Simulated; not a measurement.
The numbers below are computed, except where a source is named.
U IV, configuration [Rn] 5f3.

Code: a radial shooting solver on a logarithmic mesh with Libxc functionals. Model: Dirac Kohn-Sham, PW91, spin-unpolarised, spherical densities, finite nucleus; open shells fill j = l - 1/2 first; Fermi nuclear charge, rms radius 5.8571 fm.

Energy parts (eV):
total: -763710.51
kinetic: 933821.39
electron-nucleus: -1967432.56
Hartree: 282965.43
exchange-correlation: -13064.77

Orbitals (lengths in bohr, moments of r in powers of bohr; <r^-3> diverges for s and p1/2):
orbital	occ.	eigenvalue (eV)	<1/r>	<r^2>	<r^-3>	<r>
1s1/2	2	-115676.0	122.4	0.0002621	-	0.01366
2s1/2	2	-21624.13	30.96	0.003860	-	0.05655
2p1/2	2	-20875.99	30.95	0.002656	-	0.04576
2p3/2	4	-17048.42	22.79	0.003821	35340	0.05599
3s1/2	2	-5475.204	11.27	0.02497	-	0.1472
3p1/2	2	-5129.720	11.19	0.02241	-	0.1382
3p3/2	4	-4247.909	9.031	0.02853	8764	0.1566
3d3/2	4	-3691.852	8.934	0.02141	1560	0.1351
3d5/2	6	-3512.870	8.498	0.02304	1200	0.1405
4s1/2	2	-1411.353	4.831	0.1158	-	0.3201
4p1/2	2	-1254.674	4.725	0.1155	-	0.3183
4p3/2	4	-1024.781	3.983	0.1430	2311	0.3548
4d3/2	4	-772.8499	3.803	0.1425	385.5	0.3516
4d5/2	6	-730.5530	3.650	0.1513	288.7	0.3626
4f5/2	6	-399.5218	3.382	0.1452	71.17	0.3520
4f7/2	8	-388.5047	3.325	0.1496	66.61	0.3575
5s1/2	2	-330.6235	2.142	0.4991	-	0.6681
5p1/2	2	-269.6678	2.031	0.5424	-	0.6950
5p3/2	4	-215.3185	1.757	0.6727	544.1	0.7741
5d3/2	4	-125.6457	1.533	0.8568	74.76	0.8685
5d5/2	6	-117.5913	1.476	0.9135	55.19	0.8967
6s1/2	2	-69.9871	0.9053	2.410	-	1.470
6p1/2	2	-52.2549	0.8054	2.988	-	1.633
6p3/2	4	-43.1171	0.6968	3.821	88.83	1.848
5f5/2	3	-25.9166	0.9446	2.392	5.956	1.404
5f7/2	0	-25.0464	0.9215	2.516	5.432	1.439
6d3/2	0	-22.7360	0.5017	7.185	7.610	2.520
7s1/2	0	-21.9252	0.3857	12.03	-	3.299
6d5/2	0	-21.9245	0.4838	7.669	5.573	2.605
7p1/2	0	-17.4444	0.3393	15.45	-	3.738
7p3/2	0	-15.6516	0.3115	18.30	18.69	4.066

The highest occupied level is 5f5/2 at -25.917 eV. The density falls to 0.001 e/bohr^3 at r = 3.61 bohr. For comparison, the ionisation energy in NIST's Atomic Spectra Database is 37 eV (measured). In exact Kohn-Sham theory the highest level is minus the ionisation energy, but local and semilocal functionals leave it too shallow, through self-interaction and a potential that decays too fast; potentials with the right tail come closer. The electron density at the nucleus is 6.135e+06 e/bohr^3.

Beside tabulated values, note that spin-unpolarised runs miss the spin-polarisation part of the exchange energy of open shells.

Run time: the run behind this needed 0.24 s of wall time on one thread (processor not recorded).
